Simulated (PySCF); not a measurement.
**cis-Mo(NH3)2(CO)4: computed shieldings and shifts**

cis-Mo(NH3)2(CO)4, C4H6MoN2O4, point group C1.

Bonds: Mo1-N2, Mo1-C6, Mo1-N8, Mo1-C12, Mo1-C14, Mo1-C16, C6-O7, C12-O13, C14-O15, C16-O17. N2 carries H3, H4, H5; N8 carries H9, H10, H11.

GIAO calculations in PySCF on the PBE0-D3(BJ)/def2-SVP structure: isolated species, scalar relativity only through the core potential, equivalent atoms averaged; basis pcSseg-1 (def2-TZVP on Mo).

Question: Give the isotropic shieldings (ppm) with B3LYP, PBE0.

Answer: 
```tsv
atoms	environment	B3LYP	PBE0
O7/O13	oxygen bonded to C	-93.1	-89.7
O15/O17	oxygen bonded to C	-72.7	-71.8
N2/N8	nitrogen bonded to Mo, 3 H	262.6	268.5
C6/C12	carbon bonded to Mo, O	-51.3	-45.3
C14/C16	carbon bonded to Mo, O	-34.4	-30.0
H3/H4/H5/H9/H10/H11	hydrogen on a nitrogen bonded to Mo	30.28	30.23
HOMO–LUMO gap (eV)	–	3.74	4.21
```

Question: And the chemical shifts, against references computed in the same way?

Answer: 
```
              atoms  nucleus, reference  B3LYP   PBE0
             O7/O13            ¹⁷O, H2O  427.1  424.2
            O15/O17            ¹⁷O, H2O  406.7  406.4
              N2/N8            ¹⁵N, NH3    0.9   -2.8
             C6/C12            ¹³C, TMS  230.5  229.7
            C14/C16            ¹³C, TMS  213.6  214.4
H3/H4/H5/H9/H10/H11             ¹H, TMS   1.10   1.04
```

Question: Which part of the shielding of O7/O13 depends on the functional?

Answer: Diamagnetic: B3LYP 403, PBE0 402 ppm; paramagnetic: B3LYP -497, PBE0 -492 ppm. The diamagnetic part, set mainly by inner electrons, hardly moves; the paramagnetic part goes with low-lying magnetically allowed excitations and carries the spread.

Mo is described by an effective core potential, so it has no shielding of its own here; spin–orbit effects on the atoms bonded to it, which can be large, are absent, and the values of these neighbours are rough. The averaged H atoms aren't alike in the static structure (σ from 29 to 31 ppm); the average presumes fast exchange among these sites. Unscaled 17O shifts of doubly bonded oxygen tend to come out too high, by tens of ppm or more. Experimental scales use liquid or dissolved standards, which lie at an offset from isolated NH3 (liquid NH3: subtract about 20 ppm) and H2O (liquid H2O: subtract about 36 ppm).

Wall times with 17 atoms in the input: B3LYP/pcSseg-1 Mo:def2-TZVP NMR shielding, 2.4 min; PBE0/pcSseg-1 Mo:def2-TZVP NMR shielding, 3.3 min. They ran on one thread of Intel Xeon at 2.5 GHz. This isn't a like-for-like benchmark. The hosts were shared with other jobs, which can slow a run.
